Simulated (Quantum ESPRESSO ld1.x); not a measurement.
Values are calculated unless marked as measured or tabulated.
Species: the fermium ion Fm2+. Configuration: [Rn] 5f12 (the NIST ground configuration).

Level of theory: scalar-relativistic Kohn-Sham, LDA (Slater exchange, Gunnarsson-Lundqvist correlation), spin-unpolarised, spherical densities, point nucleus (ld1.x of Quantum ESPRESSO 7.5).

Energy parts (eV):
| part | energy |
|---|---|
| total | -944737.6 |
| kinetic | 1160622.0 |
| electron-nucleus | -2436718.6 |
| Hartree | 345954.9 |
| exchange-correlation | -14595.8 |

Orbitals (lengths in bohr, moments of r in powers of bohr; r(max) is where P^2 peaks):
orbital,occ.,eigenvalue (eV),r(max)
1s,2,-142905.110,0.0069
2s,2,-27625.080,0.042
2p,6,-22154.382,0.037
3s,2,-7164.592,0.120
3p,6,-5676.954,0.125
3d,10,-4561.354,0.103
4s,2,-1919.955,0.266
4p,6,-1436.486,0.290
4d,10,-1011.803,0.292
4f,14,-581.943,0.249
5s,2,-452.660,0.542
5p,6,-297.230,0.606
5d,10,-151.685,0.678
5f,12,-20.326,0.828
6s,2,-75.670,1.14
6p,6,-40.330,1.39

The highest occupied level is 5f at -20.326 eV. For comparison, the ionisation energy in NIST's Atomic Spectra Database is 23.2 eV (semi-empirical). In exact Kohn-Sham theory the highest level is minus the ionisation energy, but local and semilocal functionals leave it too shallow, through self-interaction and a potential that decays too fast; potentials with the right tail come closer. Summed over all electrons, <r^2> = 52.52 bohr^2, which gives a Langevin (diamagnetic) susceptibility term of -41.6 x 10^-6 cm^3/mol. The density falls to 0.001 e/bohr^3 at r = 3.49 bohr.

Beside tabulated values, note that spin-unpolarised runs miss the spin-polarisation part of the exchange energy of open shells, and scalar-relativistic runs lack spin-orbit coupling.

Run time: the calculation behind this took 0.75 s of wall time on one thread (processor not recorded).
